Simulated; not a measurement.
Stretching the Si1–H2 bond in H4Si2 (SMILES [SiH][SiH3]) (multiplicity 1 held, fragments rigid). Energies count from the point at 1.524 Å.
Geometry at that point (charge 0, multiplicity 1):
```csv
atom,x (Å),y (Å),z (Å)
Si,-0.0034,1.0372,0.8259
H,-0.4439,1.8615,-0.3774
Si,0.0292,-0.8910,-0.5979
H,0.9795,-0.6606,-1.7212
H,-1.3262,-1.1003,-1.1784
H,0.4294,-2.1475,0.0843
```

R- and RO- levels are restricted; in cc, def2 and unpolarised 6-31G sets they are followed outwards from rest. U- levels take the lowest unrestricted solution at each point, which mixes spins at long bonds. Levels need not reach the same state.

Correlated levels freeze the cores.

Run with Gaussian orbitals. Values without a source in brackets are computed.

**Question.** One of these levels gives 59.38 kcal/mol for the energy at R = 4.876 Å. Which one is it?
A) R-CCSD/cc-pV(T+d)Z
B) U-HF/cc-pV(T+d)Z
C) U-MP2/cc-pV(T+d)Z
D) R-PBE/cc-pV(T+d)Z

**Answer.** B, U-HF/cc-pV(T+d)Z. The others give 100.07 (R-PBE/cc-pV(T+d)Z), 73.98 (U-MP2/cc-pV(T+d)Z), 88.52 (R-CCSD/cc-pV(T+d)Z). With the bond stretched this far, CCSD on a closed-shell reference ends too high: that is a failure of the method, not the bond's true energy.

Doubts at one or more of the structures used: a spin-contaminated determinant (U-HF/cc-pV(T+d)Z, U-MP2/cc-pV(T+d)Z); a restricted determinant that unrestricted orbitals would lower (R-PBE/cc-pV(T+d)Z, R-CCSD/cc-pV(T+d)Z); other coupled-cluster roots lie near (R-CCSD/cc-pV(T+d)Z); T1 above 0.05 (R-CCSD/cc-pV(T+d)Z).
